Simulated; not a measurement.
Mn(S2COMe)3 (C6H9MnO3S6). The state is a quintet with charge 0. Geometry r2SCAN-D4/def2-SVP; atoms count from 1.

```
atom   x (Å)   y (Å)   z (Å)
 Mn1  -0.394   0.253   0.274
  S2   0.248   0.777   2.508
  C3   1.037  -0.750   2.526
  O4   1.646  -1.041   3.667
  C5   2.329  -2.289   3.794
  S6   1.022  -1.779   1.185
  H7   2.742  -2.294   4.810
  H8   1.628  -3.126   3.653
  H9   3.132  -2.364   3.045
 S10  -1.095   2.652  -0.387
 C11   0.495   2.655  -0.948
 O12   0.952   3.767  -1.505
 C13   2.299   3.826  -1.977
 S14   1.498   1.259  -0.796
 H15   2.424   4.837  -2.382
 H16   3.005   3.653  -1.150
 H17   2.465   3.073  -2.763
 S18  -2.545  -0.569   0.903
 C19  -2.603  -1.102  -0.715
 O20  -3.705  -1.700  -1.119
 C21  -3.804  -2.142  -2.479
 S22  -1.252  -0.832  -1.718
 H23  -4.799  -2.593  -2.566
 H24  -3.704  -1.287  -3.164
 H25  -3.021  -2.883  -2.697
```

Single mean-field runs in def2-TZVP are fitted with def2-universal-jkfit. The charge 0 quintet is spin-contaminated (final ⟨S²⟩ up to 6.19, 6.00 for a pure state).

(1) Estimate the Mulliken populations from the PBE0/def2-TZVP orbitals of the program.

(2) Where does the spin sit?

(3) And the Mayer bond orders between heavy atoms (over 0.3)?

## Answers

(1) 
```csv
atom,charge (e),spin (α − β),d electrons
Mn1,0.20,4.24,5.46
S2,-0.18,-0.10,–
C3,0.31,0.01,–
O4,-0.17,0.00,–
C5,-0.24,0.00,–
S6,-0.29,0.06,–
H7,0.15,0.00,–
H8,0.15,0.00,–
H9,0.15,0.00,–
S10,-0.25,0.07,–
C11,0.31,0.01,–
O12,-0.16,0.00,–
C13,-0.25,0.00,–
S14,-0.22,-0.09,–
H15,0.15,0.00,–
H16,0.15,0.00,–
H17,0.15,0.00,–
S18,-0.15,-0.14,–
C19,0.32,0.03,–
O20,-0.16,0.01,–
C21,-0.25,0.00,–
S22,-0.19,-0.11,–
H23,0.16,0.00,–
H24,0.16,0.00,–
H25,0.16,0.00,–
```
Mulliken values depend strongly on the basis.

(2) Summed by element: Mn 4.24, S -0.30, C 0.04, O 0.01, H 0.01, of 4 unpaired in all. Largest on single atoms: Mn1 4.24, S18 -0.14, S22 -0.11.

(3) Mn1–S2 0.76 (2.38 Å); Mn1–S6 0.47 (2.64 Å); Mn1–S10 0.56 (2.59 Å); Mn1–S14 0.70 (2.40 Å); Mn1–S18 0.74 (2.39 Å); Mn1–S22 0.66 (2.42 Å); S2–C3 1.27 (1.72 Å); C3–O4 1.22 (1.33 Å); C3–S6 1.46 (1.69 Å); O4–C5 0.90 (1.43 Å); S10–C11 1.45 (1.69 Å); C11–O12 1.22 (1.32 Å); C11–S14 1.28 (1.73 Å); O12–C13 0.90 (1.43 Å); S18–C19 1.33 (1.70 Å); C19–O20 1.24 (1.32 Å); C19–S22 1.35 (1.70 Å); O20–C21 0.89 (1.43 Å).
